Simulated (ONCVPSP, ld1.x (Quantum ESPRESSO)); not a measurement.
## Pseudopotentials across the periodic table

Generated with ld1.x 7.5 (TM, RRKJ, ultrasoft, PAW), atompaw 4.2 or ONCVPSP 4.0.1. The cutoff is in Ry: for ld1.x and atompaw files where the sum of valence levels is converged to 10 mRy in a Bessel basis, for ONCV files where the hardest occupied wave has 1 mHa per electron of residual kinetic energy. The error is the largest all-electron minus pseudo excitation energy over each file’s own test configurations (ionisations up to +4, promotions, holes and added fractions of an electron), all of which were solved. The labels leave out finer settings (local radius, basis sizes, second energies), which also bear on the numbers. Spin-polarised tests are not counted. The rows are a selection from randomly drawn settings: files with unsolved tests, undetermined cutoffs or missed reference levels are left out.

A true bound ghost makes a file unfit for plane-wave use even where its test errors are small: the radial tests pick states by their node count and pass the ghost by.

```csv
element,potential,cutoff (Ry),largest error (meV),bound ghosts
N,"TM, PBEsol, scalar-relativistic, rc 1.00/2.10/2.05 (spd), local p, core correction no, reference 2s2 2p2",50,+2268,none
V,"ONCV, LDA (Perdew-Zunger), scalar-relativistic, rc 1.90/1.50/1.60 (spd), local smoothed, core correction yes, reference 3s2 3p6 3d3 4s2, qcut 7.5/11/10.4, projectors 2/2/2",77,+21,none
Kr,"ONCV, PBE, scalar-relativistic, rc 0.95/0.95/1.00 (spd), local smoothed, core correction no, reference 3s2 3p6 3d10 4s2 4p5, qcut 16/16.9/17.3, projectors 2/2/1",235,-8.6,none
Po,"TM semilocal, LDA (PZ), scalar-relativistic, rc 1.75/2.30/1.75 (spd), local d, core correction yes, reference 6s2 6p2",30,-179,none
```

Q: Fill in the row for Cd: ONCV, PBEsol, scalar-relativistic, rc 1.70/1.05/1.05 (spd), local d, core correction no, reference 4s2 4p6 4d10 5s1, qcut 8/8.2/15.6, projectors 2/1/0.

A: cutoff 290 Ry, largest error +15 meV, bound ghosts: none.

Q: Fill in the row for Te: ONCV, PBEsol, scalar-relativistic, rc 1.95/2.30/1.50 (spd), local smoothed, core correction yes, reference 4d10 5s2 5p4, qcut 2.9/3.1/12.8, projectors 1/2/1.

A: cutoff 93 Ry, largest error -354 meV, bound ghosts: s.

Run times: 6 timed runs behind this took 2 to 4.3 s of wall time each (median 3.7 s), on one thread (processor not recorded).
